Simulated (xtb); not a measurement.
C₉H₁₁, charge +1, singlet, geometry from GFN2-xTB (a state made from the parent by changing its charge), atoms displaced at random by about 0.06 Å a coordinate; xtb 6.7.1 with GFN2-xTB.

A correct input:

xtb was given this input:
```
$ xtb mol.xyz --gfn 2 --chrg 1 --uhf 0 --opt --json

# file mol.xyz
20

C     -0.84390817     2.76542702    -0.38937696
C     -0.40925878     1.41403454    -0.13737243
C     -1.36033944     0.38977542     0.03071615
C     -1.08194772    -0.90017504     0.16882766
C     -1.94260395    -2.01118202     0.37948363
C      0.46112197    -1.22455054     0.16012751
C      1.29291735    -0.24127205     0.00468795
C      2.78537101    -0.60331572    -0.14552088
C      0.98346741     1.14462280    -0.26402516
H     -1.85593854     3.00930736    -0.41536136
H     -0.08801203     3.59358883    -0.61112860
H     -2.37165684     0.61567995     0.12972005
H     -1.81063655    -2.80862296    -0.25353750
H     -3.06684409    -1.69442142     0.51988645
H     -1.86366683    -2.52102977     1.33303599
H      0.67803121    -2.28248865     0.39596939
H      2.93812212    -1.43807812    -0.80907940
H      3.49357359     0.20875873    -0.31957097
H      3.05829539    -1.18229522     0.93965637
H      1.74338796     1.81603243    -0.34733917
```

It converges to -24.39333 Eh.

Edit:
```diff
-$ xtb mol.xyz --gfn 2 --chrg 1 --uhf 0 --opt --json
+$ xtb mol.xyz --gfn 3 --chrg 1 --uhf 0 --opt --json
```

Problem. What happens when this is run?

Solution. --gfn 3 names no method. The program accepts it and gives the same energy as the correct input, -24.39333 Eh, so here the slip does no harm.

Edit:
```diff
-$ xtb mol.xyz --gfn 2 --chrg 1 --uhf 0 --opt --json
+$ xtb mol.xyz --gfn 2 --chrg 1 --uhf 0 --opt --charge=0 --json
```

Problem. What does the program do after this edit?

Solution. An option is misspelt. The program ignores the option; the run is otherwise unchanged.

Edit:
```diff
-$ xtb mol.xyz --gfn 2 --chrg 1 --uhf 0 --opt --json
+$ xtb mol.xyz --gfn 2 --chrg 1 --uhf 0 --opt --alpb css2 --json
```

Problem. What does the program do after this edit?

Solution. The solvent name is misspelt. The program stops before any SCF cycle: `-1- solv_model_loadInternalParam: solvent: 'css2' is not parametrized`.
